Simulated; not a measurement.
Input:

```yaml
crystal:
  periodic: [false, false, false]
  atoms:
    - { symbol: Sb, position_ang: [-0.7592, -1.038, -0.5291] }
    - { symbol: Te, position_ang: [0.1588, 1.5741, -1.0154] }
    - { symbol: H, position_ang: [-1.2488, -0.5815, 1.108] }
    - { symbol: H, position_ang: [0.8654, -1.55, -0.0745] }
    - { symbol: H, position_ang: [1.0336, 1.5218, 0.4697] }
basis:
  gaussian: { orbitals: def2-SVP }
hamiltonian:
  xc: cam_b3lyp
  dispersion: d4
relax:
  f_tol: 0.015
  max_steps: 40
```

Run as:

```bash
$ dft run input.yaml --threads 1 --pin off --max-ram 2048MiB --backend cpu --events-out ev --progress --plain --runs-dir out
```

Hardware: 1 thread of Intel(R) Xeon(R) Platinum 8259CL CPU @ 2.50GHz (Skylake/Cascade Lake) (shared host).

Problem. Roughly how long does this run take, and how much memory?

Solution. 28 s, with a peak of 0.18 GiB, for 5 ionic steps.
